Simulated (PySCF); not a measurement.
## Partners of methanimine

Gas-phase complexes of methanimine, each in one structure from a short search with a few starts, optimised by PBE0-D3(BJ)/def2-SVPD; other ways of binding may lie lower. Energies in kcal/mol, wB97M-D3(BJ)/def2-TZVPD, counterpoise-corrected (PySCF): interaction is complex less parts frozen as they stand in it, binding adds what it costs to deform them. Contacts are written partner···methanimine; electrostatic, Pauli and orbital are terms of the uncorrected same energy, whose rest is dispersion or correlation.

Frequency runs check all these structures; these show no clear imaginary mode. 2 further partners within 0.25 kcal/mol of a listed one are not ranked.

(1) Order these partners of methanimine by binding energy, strongest first: sulfur difluoride, formaldehyde, MgCl2, sulfur dioxide.

Results:

(1) MgCl2 (-31.0), sulfur dioxide (-6.8), sulfur difluoride (-5.8), formaldehyde (-3.8).
| partner | contact | distance (Å) | binding | interaction | electrostatic | Pauli | orbital |
| --- | --- | --- | --- | --- | --- | --- | --- |
| MgCl2 | Mg···N | 2.12 | -31.0 | -35.5 | -50.2 | 35.3 | -18.9 |
| sulfur dioxide | S···N | 2.44 | -6.8 | -8.6 | -28.7 | 41.9 | -19.6 |
| sulfur difluoride | S···N | 2.22 | -5.8 | -10.1 | -44.6 | 70.0 | -34.0 |
| formaldehyde | H···N | 2.39 | -3.8 | -3.9 | -5.8 | 5.0 | -1.9 |

Time and hardware: 10 timed runs behind this (inputs of 8 to 9 atoms) needed 44 s to 7.3 min of wall time each (median 63 s), on one thread of various Arm Neoverse and Intel Xeon processors. The hosts were shared with other jobs, which can slow a run.
